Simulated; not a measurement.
The numbers below are computed, except where a source is named.
Species: Fl. Configuration: [Rn] 5f14 6d10 7s2 7p1.75 7d0.25 (fractional occupations, a model configuration). Code: a radial shooting solver on a logarithmic mesh with Libxc functionals. Model: Dirac Kohn-Sham, PBE, spin-unpolarised, spherical densities, finite nucleus; open shells fill j = l - 1/2 first; Fermi nuclear charge, rms radius 6.1 fm (estimated from 0.836 A^(1/3) + 0.57 fm).

Normalised radial functions P(r) = r R(r) (large component), r in bohr:

| r | 6d3/2 | 6d5/2 |
|---|---|---|
| 0.001661 | 0.0003 | 0.0001 |
| 0.002013 | 0.0005 | 0.0001 |
| 0.002439 | 0.0007 | 0.0002 |
| 0.002955 | 0.0011 | 0.0004 |
| 0.003552 | 0.0016 | 0.0006 |
| 0.004304 | 0.0024 | 0.0010 |
| 0.005215 | 0.0037 | 0.0017 |
| 0.006319 | 0.0056 | 0.0028 |
| 0.007595 | 0.0084 | 0.0045 |
| 0.009203 | 0.0128 | 0.0074 |
| 0.01115 | 0.0194 | 0.0120 |
| 0.01351 | 0.0292 | 0.0191 |
| 0.01624 | 0.0425 | 0.0293 |
| 0.01968 | 0.0619 | 0.0448 |
| 0.02384 | 0.0881 | 0.0667 |
| 0.02889 | 0.1215 | 0.0959 |
| 0.03501 | 0.1608 | 0.1321 |
| 0.04208 | 0.2001 | 0.1707 |
| 0.05099 | 0.2343 | 0.2083 |
| 0.06178 | 0.2479 | 0.2310 |
| 0.07485 | 0.2237 | 0.2224 |
| 0.08998 | 0.1515 | 0.1697 |
| 0.109 | 0.0228 | 0.0614 |
| 0.1321 | -0.1383 | -0.0874 |
| 0.1601 | -0.2800 | -0.2334 |
| 0.1924 | -0.3327 | -0.3099 |
| 0.2331 | -0.2470 | -0.2646 |
| 0.2825 | -0.0197 | -0.0772 |
| 0.3422 | 0.2649 | 0.1899 |
| 0.4114 | 0.4580 | 0.4015 |
| 0.4985 | 0.4510 | 0.4476 |
| 0.604 | 0.1980 | 0.2600 |
| 0.7318 | -0.2110 | -0.1013 |
| 0.8797 | -0.6020 | -0.4821 |
| 1.066 | -0.8731 | -0.7804 |
| 1.291 | -0.9448 | -0.9023 |
| 1.565 | -0.8439 | -0.8528 |
| 1.896 | -0.6476 | -0.6928 |
| 2.279 | -0.4426 | -0.5028 |
| 2.762 | -0.2614 | -0.3191 |
| 3.346 | -0.1343 | -0.1785 |
| 4.054 | -0.0591 | -0.0870 |
| 4.873 | -0.0228 | -0.0377 |
| 5.905 | -0.0068 | -0.0131 |
| 7.155 | -0.0016 | -0.0036 |
| 8.669 | -0.0003 | -0.0008 |
| 10.42 | 0.0000 | -0.0001 |
| 12.63 | 0.0000 | 0.0000 |
| 15.3 | 0.0000 | 0.0000 |
| 18.54 | 0.0000 | 0.0000 |
| 22.28 | 0.0000 | 0.0000 |
| 27 | 0.0000 | 0.0000 |
| 32.71 | 0.0000 | 0.0000 |
| 39.64 | 0.0000 | 0.0000 |
| 47.65 | 0.0000 | 0.0000 |
| 57.73 | 0.0000 | 0.0000 |
| 69.95 | 0.0000 | 0.0000 |

6d3/2: eigenvalue -18.769 eV, 3 radial nodes at r = 0.112, 0.286, 0.666 bohr, <r> = 1.49 bohr, 90 % of the charge inside 2.22 bohr. 6d5/2: eigenvalue -14.498 eV, 3 radial nodes at r = 0.118, 0.299, 0.697 bohr, <r> = 1.61 bohr, 90 % of the charge inside 2.42 bohr.

Empty levels of this run are not shown, since the potential may be unsettled where no density lies.

Run time: the run behind this took 0.59 s on one thread (processor not recorded).
